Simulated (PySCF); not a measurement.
**Correlation energy of P⁺ (phosphorus, charge +1)**

[Ne] 3s2 3p2, high-spin 3P determinant. Computed with PySCF 2.14 in aug-cc-pwCVDZ, with no relativity, point nucleus. Frozen: 1s2; 12 electrons correlated.

```tsv
level	correlation energy (mhartree)
CCSD	-217.37
(T)	-2.50
CCSD(T)	-219.87
```

Diagnostics: T1 = 0.0059, D1 = 0.0260, largest double amplitude 0.100.

Cost of the coupled-cluster step: about 2.9 core-seconds, for 12 correlated electrons.

Iterations:

```
CC2 = 0
CCSD nocc = (np.int64(7), np.int64(5)), nmo = (35, 35)
frozen orbitals [[0], [0]]
max_cycle = 100
direct = 0
conv_tol = 1e-08
conv_tol_normt = 1e-06
diis_space = 8
diis_start_cycle = 0
Init t2, MP2 energy = -0.197453922146707
Init E_corr(UCCSD) = -0.197453922152953
cycle = 1  E_corr(UCCSD) = -0.210946173691446  dE = -0.0134922515  norm(t1,t2) = 0.0497126
cycle = 2  E_corr(UCCSD) = -0.215113660950047  dE = -0.00416748726  norm(t1,t2) = 0.0191831
cycle = 3  E_corr(UCCSD) = -0.217372652019113  dE = -0.00225899107  norm(t1,t2) = 0.00882535
cycle = 4  E_corr(UCCSD) = -0.217370096572162  dE = 2.55544695e-06  norm(t1,t2) = 0.00157658
cycle = 5  E_corr(UCCSD) = -0.217369593415639  dE = 5.03156522e-07  norm(t1,t2) = 0.000247075
cycle = 6  E_corr(UCCSD) = -0.217374869041341  dE = -5.2756257e-06  norm(t1,t2) = 6.94121e-05
cycle = 7  E_corr(UCCSD) = -0.217373785811085  dE = 1.08323026e-06  norm(t1,t2) = 1.28543e-05
cycle = 8  E_corr(UCCSD) = -0.21737400520627  dE = -2.19395185e-07  norm(t1,t2) = 2.03296e-06
cycle = 9  E_corr(UCCSD) = -0.217373977123471  dE = 2.80827984e-08  norm(t1,t2) = 4.65177e-07
cycle = 10  E_corr(UCCSD) = -0.217373972218255  dE = 4.90521651e-09  norm(t1,t2) = 1.21679e-07
UCCSD converged
E(UCCSD) = -340.5623941312809  E_corr = -0.2173739722182548
UCCSD(T) correction = -0.00249579928323454
```
